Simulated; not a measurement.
Reaction (hydrogenolysis of a C–O bond): `C[C]1=[C](O)[AlH]1` + H₂ → `C[C]1=[CH][AlH]1` + H₂O

Program: an electronic-structure code. Geometries: PBE0-D4/def2-TZVP. ΔE: electronic, gas phase. CCSD(T)/CBS is the MP2 limit (def2-TZVPP, def2-QZVPP) plus CCSD(T) − MP2 in def2-TZVPP, frozen cores. This one scheme is used for every species. DFT in def2-TZVPP. One conformer a species, not always the lowest.

```
             level  ΔE (kJ/mol)
            PBE-D4        -48.4
          BHLYP-D4        -68.5
              PBE0        -61.3
SCS-MP2/def2-QZVPP        -71.6
```

**Question.** What does CCSD(T)/CBS give? (Best estimate.)

**Answer.** The calculation gave: -71.7 kJ/mol. The listed levels differ from it by 23.3, 3.2, 10.4, 0.1 kJ/mol.

Largest T1 diagnostic among the species: 0.014.

From r2SCAN to r2SCAN0 (25 % exact exchange), in def2-TZVPP and without D4, ΔE moves by −7.9 kJ/mol. The D4 term adds +5.0 kJ/mol with B3LYP and +2.7 kJ/mol with PBE0; it sums over pairs of atoms, weighted by their polarisabilities, and B3LYP, whose exchange is more repulsive, gets the larger term.

B3LYP here is the variant with VWN-RPA as its local correlation; programs differ in this.

CCSD(T)/CBS has its own doubt, a few kJ/mol and more with outer-core shells, so smaller differences from it don't rank the levels.

Wall times of runs on species here (2 to 10 atoms): CCSD(T)/def2-QZVPP single point (2 runs), 0.15 to 1.4 s each; PBE0-D4/def2-TZVP vibrational analysis (4 runs), 0.15 s to 4.2 min each. They ran on 2 threads of Arm Neoverse V1 (where recorded). Some hosts were shared with other jobs. The program was a development build.
